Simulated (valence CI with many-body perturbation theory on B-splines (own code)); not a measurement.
## Og CXIII: electric-dipole lines

Method: configuration interaction combined with many-body perturbation theory (CI+MBPT): four valence electrons over a frozen Dirac-Fock core [He], a basis of 11 s, 11 p, 9 d, 7 f, 5 g, 2 h, 1 i functions for each j, with the one-electron correlation potential Σ1, the two-electron term Σ2, the three-electron term Σ3, Breit, model QED; selected CI, second order for the rest (own B-spline code, finite nucleus).

No measured spectrum was set against this ion. As an estimate, large intervals hold to a few tenths of a per cent, small ones and those within an open d or f shell to about a per cent. Among the levels kept, up to 300 cm⁻¹ of a level comes from second order outside the variational space, and about a tenth of that is noise between levels of different J, which matters for small intervals. The start configuration was taken from a lighter ion of the sequence.

Lines 101 to 150 of 236 in falling wavelength, among levels below 49538 eV, chosen from the strongest by gf and those to the six lowest levels. Wavelengths and rates use the calculated energies. Electric multipoles are in the length gauge, E1 and E2 with the static RPA response of the core. Weak lines are less certain than strong ones. Lines between different terms over intervals too small for the method are left out, as are lines whose strength nearly cancels. The highest levels of a list are the least certain.

Levels are named by their leading jj configuration (3d3/2^4 stands for four electrons in 3d with j = 3/2), which in mixed levels can hold well under half, so a name can repeat and another be missing. Letters in brackets count levels of one name in rising energy.

```csv
λ vac (Å),Upper,Lower,A (s⁻¹),S (a.u.)
1.742,(2s^2 2p1/2 4p1/2) J=1,(2s^2 2p1/2 3d3/2) J=1,5.20e+13,4.07e-04
1.737,(2s 2p1/2^2 4p1/2) J=0,(2s 2p1/2^2 3d3/2) J=1,3.09e+14,8.00e-04
1.737,(2s 2p1/2^2 4p1/2) J=1,(2s 2p1/2^2 3d3/2) J=1,5.17e+13,4.01e-04
1.736,(2s 2p1/2^2 4p1/2) J=1,(2s 2p1/2^2 3d3/2) J=2,2.56e+14,1.99e-03
1.736,(2s^2 2p1/2 4p1/2) J=1,(2s^2 2p1/2 3d3/2) J=2,2.58e+14,2.00e-03
1.731,(2s^2 2p1/2 4p1/2) J=0,(2s^2 2p1/2 3d3/2) J=1,2.99e+14,7.66e-04
1.724,(2s 2p1/2^2 4s) J=1,(2s 2p1/2^2 3p3/2) J=1,1.28e+14,9.71e-04
1.719,(2s 2p1/2^2 4s) J=1,(2s 2p1/2^2 3p3/2) J=2,6.46e+14,4.86e-03
1.719,(2s^2 2p1/2 4s) J=0,(2s^2 2p1/2 3p3/2) J=1,7.75e+14,1.94e-03
1.718,(2s^2 2p1/2 4s) J=1,(2s^2 2p1/2 3p3/2) J=1,1.29e+14,9.69e-04
1.717,(2s 2p1/2^2 4s) J=0,(2s 2p1/2^2 3p3/2) J=1,7.66e+14,1.91e-03
1.717,(2s^2 2p1/2 4s) J=1,(2s^2 2p1/2 3p3/2) J=2,6.49e+14,4.86e-03
1.657,(2s 2p1/2^2 4s) J=1,(2s^2 2p1/2 3d3/2) J=1,1.14e+12,7.66e-06
1.650,(2s 2p1/2^2 4s) J=0,(2s^2 2p1/2 3d3/2) J=1,7.72e+12,1.71e-05
1.618,(2s 2p1/2^2 4p1/2) J=0,(2s^2 2p1/2 3p3/2) J=1,1.39e+12,2.91e-06
1.224,(2s^2 2p1/2 3d3/2) J=2,(2s^2 2p3/2^2) J=2,6.85e+09,3.10e-08
1.222,(2s^2 2p1/2 3d3/2) J=1,(2s^2 2p3/2^2) J=2,2.36e+08,6.36e-10
1.190,(2s 2p1/2^2 3p3/2) J=2,(2s^2 2p3/2^2) J=2,1.69e+07,7.01e-11
1.187,(2s 2p1/2^2 3p3/2) J=1,(2s^2 2p3/2^2) J=2,2.04e+09,5.05e-09
1.129,(2s^2 2p1/2 3d5/2) J=3,(2s^2 2p3/2^2) J=2,3.71e+08,1.84e-09
1.129,(2s^2 2p1/2 3d5/2) J=2,(2s^2 2p3/2^2) J=2,2.01e+09,7.14e-09
1.091,(2s^2 2p1/2 4s) J=1,(2s 2p1/2^2 3s) J=0,2.64e+12,5.07e-06
1.091,(2s^2 2p1/2 4p1/2) J=1,(2s 2p1/2^2 3p1/2) J=0,1.89e+12,3.64e-06
1.081,(2s^2 2p1/2 4s) J=0,(2s 2p1/2^2 3s) J=1,3.86e+12,2.41e-06
1.065,(2s^2 2p1/2 4s) J=1,(2s^2 2p1/2 3p1/2) J=0,5.92e+13,1.06e-04
1.057,(2s 2p1/2^2 4s) J=1,(2s 2p1/2^2 3p1/2) J=0,5.86e+13,1.02e-04
1.056,(2s 2p1/2^2 4s) J=1,(2s 2p1/2^2 3p1/2) J=1,1.18e+14,2.06e-04
1.053,(2s 2p1/2^2 4s) J=0,(2s 2p1/2^2 3p1/2) J=1,1.74e+14,1.00e-04
1.053,(2s^2 2p1/2 4s) J=0,(2s^2 2p1/2 3p1/2) J=1,1.75e+14,1.01e-04
1.052,(2s^2 2p1/2 4s) J=1,(2s^2 2p1/2 3p1/2) J=1,1.18e+14,2.04e-04
1.050,(2s 2p1/2^2 4p1/2) J=1,(2s 2p1/2^2 3s) J=0,2.96e+14,5.07e-04
1.040,(2s^2 2p1/2 4p1/2) J=1,(2s^2 2p1/2 3s) J=1,6.24e+14,1.04e-03
1.040,(2s^2 2p1/2 4p1/2) J=1,(2s^2 2p1/2 3s) J=0,3.10e+14,5.16e-04
1.040,(2s 2p1/2^2 4p1/2) J=0,(2s 2p1/2^2 3s) J=1,9.21e+14,5.12e-04
1.040,(2s 2p1/2^2 4p1/2) J=1,(2s 2p1/2^2 3s) J=1,6.18e+14,1.03e-03
1.037,(2s^2 2p1/2 4p1/2) J=0,(2s^2 2p1/2 3s) J=1,9.17e+14,5.04e-04
1.026,(2s 2p1/2^2 4p1/2) J=1,(2s^2 2p1/2 3p1/2) J=0,1.36e+13,2.18e-05
1.009,(2s 2p1/2^2 4s) J=1,(2s^2 2p1/2 3s) J=0,1.13e+12,1.72e-06
0.8362,(2s^2 2p3/2^2) J=2,(2s 2p1/2^2 2p3/2) J=1,2.71e+13,3.92e-05
0.8326,(2s 2p3/2^3) J=2,(2p1/2^2 2p3/2^2) J=2,2.77e+13,3.95e-05
0.8298,(2s 2p3/2^3) J=1,(2p1/2^2 2p3/2^2) J=0,1.83e+13,1.55e-05
0.8288,(2s^2 2p3/2^2) J=0,(2s 2p1/2^2 2p3/2) J=1,5.71e+13,1.60e-05
0.8260,(2s^2 2p3/2^2) J=2,(2s 2p1/2^2 2p3/2) J=2,2.83e+13,3.94e-05
0.8224,(2s 2p3/2^3) J=1,(2p1/2^2 2p3/2^2) J=2,4.82e+13,3.97e-05
0.7902,(2s 2p1/2 2p3/2^2) J=2 [a],(2s^2 2p1/2 2p3/2) J=2,1.72e+13,2.10e-05
0.7900,(2s 2p1/2 2p3/2^2) J=2 [a],(2s^2 2p1/2 2p3/2) J=1,5.87e+14,7.14e-04
0.7889,(2s 2p1/2 2p3/2^2) J=3,(2s^2 2p1/2 2p3/2) J=2,5.88e+14,9.98e-04
0.7850,(2p1/2^2 2p3/2^2) J=2,(2s 2p1/2^2 2p3/2) J=1,1.76e+15,2.11e-03
0.7820,(2p1/2 2p3/2^3) J=1,(2s 2p1/2 2p3/2^2) J=1 [b],3.33e+15,2.36e-03
0.7819,(2p1/2 2p3/2^3) J=1,(2s 2p1/2 2p3/2^2) J=1 [a],3.08e+13,2.18e-05
```

The calculation behind this took 2.8 min of wall time on one thread of Arm Neoverse V1. The host was shared with other jobs.
